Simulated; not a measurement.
Starting geometry of a relaxation: H6O2Si2 (intended: SMILES O[SiH](O)[SiH3]), H6 moved onto Si4.

```xyz
10

O     -1.4731    -1.3315    -0.9369
Si    -0.8414    -0.3256     0.3016
O     -1.4992     1.2524     0.1495
Si     1.3818    -0.2281     0.1128
H     -2.4442    -1.3786    -0.7491
H      0.4398     0.8904    -0.0369
H     -1.1660     1.7398     0.9446
H      1.7356     0.3263    -1.2023
H      1.9432    -1.5807     0.2442
H      1.9234     0.6356     1.1724
```
Charge 0, spin multiplicity 1.

The numbers are results of PBE/def2-TZVP, restricted, not measurements.

The run did not converge; its last values are not results. Cause: geometry relaxation did not converge after 150 steps: max|allowed force component| = 1.80e-2 eV/Å (threshold 4.0e-3). Raise `relax.max_steps` over both its present limit and 150, loosen `relax.f_tol`, or start from a geometry closer to equilibrium. Where ….

It made 150 energy evaluations.

Keys are those of the program.
